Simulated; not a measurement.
Reaction (cleavage of the Si–Ge bond): `CO[SiH2][GeH3]` + NH₃ → `CO[SiH2]N` + GeH₄

Isolated molecules relaxed with PBE0-D4/def2-TZVP; ΔE leaves out vibrations. CCSD(T)/CBS is the MP2 limit (def2-TZVPP, def2-QZVPP) plus CCSD(T) − MP2 in def2-TZVPP, frozen cores. This one scheme is used for every species. Functionals use def2-TZVPP. B3LYP here is the variant with VWN-RPA as its local correlation; programs differ in this. For Ge outer-core shells are correlated without core-valence functions, which leaves a few kJ/mol of doubt a bond. Scalar relativity is left out up to krypton. Each species was taken in one conformer, which may not be the lowest.

CCSD(T)/CBS gives -54.9 kJ/mol.

Q: Another level gave -63.1 kJ/mol. Which?
A. PBE/def2-TZVPP
B. HF/def2-TZVPP
C. B3LYP-D4/def2-TZVPP
D. SCS-MP2/def2-TZVPP

A: D. SCS-MP2/def2-TZVPP -63.1, PBE -43.9, HF/def2-TZVPP -74.0, B3LYP-D4 -55.0 kJ/mol.

Largest T1 diagnostic among the species: 0.012.

From PBE to PBE0 (25 % exact exchange), in def2-TZVPP and without D4, ΔE moves by −5.5 kJ/mol. In def2-TZVPP, CCSD(T) changes the Hartree–Fock value by +17.7 kJ/mol (the triples alone add +2.0 kJ/mol) and MP2 changes it by +13.2 kJ/mol.

CCSD(T)/CBS has its own doubt, a few kJ/mol and more with outer-core shells, so smaller differences from it don't rank the levels.

Wall-clock times of runs on species here (4 to 12 atoms): PBE0-D4/def2-TZVPP single point (4 runs), 0.46 to 3.7 s each on 2 to 4 threads; MP2/def2-QZVPP single point, 29 s on 4 threads. They ran on AMD EPYC 7R13 or Arm Neoverse V1 (where recorded). Some hosts were shared with other jobs. The program was a development build.
